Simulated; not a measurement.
Results of a calculation; reference values are marked as such.
Re4+, 71 electrons, occupied as [Xe] 4f14 5d3 (the NIST ground configuration).

Level of theory: Dirac Kohn-Sham, BLYP, spin-unpolarised, spherical densities, finite nucleus; open shells fill j = l - 1/2 first; Fermi nuclear charge, rms radius 5.3698 fm (a radial shooting solver on a logarithmic mesh with Libxc functionals).

Energy parts (hartree):
total: -16712.6342
kinetic: 18891.0699
electron-nucleus: -41686.1927
Hartree: 6415.0258
exchange-correlation: -332.5373

Orbitals (lengths in bohr, moments of r in powers of bohr; <r^-3> diverges for s and p1/2; r(max) is where P^2 peaks):
| orbital | occ. | eigenvalue (hartree) | r(max) | <1/r> | <r^4> | <r^-3> | small-component weight |
|---|---|---|---|---|---|---|---|
| 1s1/2 | 2 | -2630.658 | 0.01124 | 88.71 | 5.461e-07 | - | 8.02e-02 |
| 2s1/2 | 2 | -457.1658 | 0.06473 | 21.63 | 0.00008126 | - | 1.82e-02 |
| 2p1/2 | 2 | -437.6329 | 0.04801 | 21.60 | 0.00004879 | - | 1.83e-02 |
| 2p3/2 | 4 | -384.7117 | 0.05496 | 18.04 | 0.00007193 | 17110 | 1.65e-02 |
| 3s1/2 | 2 | -107.0761 | 0.1822 | 7.942 | 0.002993 | - | 6.01e-03 |
| 3p1/2 | 2 | -98.33169 | 0.1705 | 7.859 | 0.002634 | - | 5.96e-03 |
| 3p3/2 | 4 | -86.83958 | 0.1847 | 6.936 | 0.003510 | 3892 | 5.43e-03 |
| 3d3/2 | 4 | -72.10991 | 0.1445 | 6.831 | 0.002371 | 674.4 | 5.32e-03 |
| 3d5/2 | 6 | -69.61487 | 0.1484 | 6.615 | 0.002588 | 570.8 | 5.17e-03 |
| 4s1/2 | 2 | -23.61957 | 0.4131 | 3.342 | 0.06981 | - | 1.99e-03 |
| 4p1/2 | 2 | -19.96753 | 0.4124 | 3.233 | 0.07591 | - | 1.90e-03 |
| 4p3/2 | 4 | -17.28487 | 0.4422 | 2.912 | 0.1011 | 909.2 | 1.70e-03 |
| 4d3/2 | 4 | -11.27940 | 0.4381 | 2.699 | 0.1282 | 138.7 | 1.50e-03 |
| 4d5/2 | 6 | -10.78374 | 0.4475 | 2.623 | 0.1403 | 114.9 | 1.45e-03 |
| 4f5/2 | 6 | -3.22248 | 0.4141 | 2.183 | 0.3735 | 21.63 | 1.05e-03 |
| 4f7/2 | 8 | -3.12990 | 0.4190 | 2.152 | 0.3986 | 20.60 | 1.03e-03 |
| 5s1/2 | 2 | -4.73011 | 0.9366 | 1.315 | 2.057 | - | 4.63e-04 |
| 5p1/2 | 2 | -3.61295 | 0.9992 | 1.192 | 3.019 | - | 3.89e-04 |
| 5p3/2 | 4 | -3.19471 | 1.079 | 1.082 | 4.146 | 140.1 | 3.36e-04 |
| 5d3/2 | 3 | -1.69902 | 1.331 | 0.8111 | 13.55 | 12.83 | 1.94e-04 |
| 5d5/2 | 0 | -1.65412 | 1.365 | 0.7892 | 14.87 | 10.51 | 1.86e-04 |

The highest occupied level is 5d3/2 at -46.233 eV. The density falls to 0.001 e/bohr^3 at r = 3.18 bohr. The electron density at the nucleus is 1.547e+06 e/bohr^3.

Cost: the run behind this took 0.16 s (wall time) on one thread of Arm Neoverse V2. The host was shared, so the time is rough.
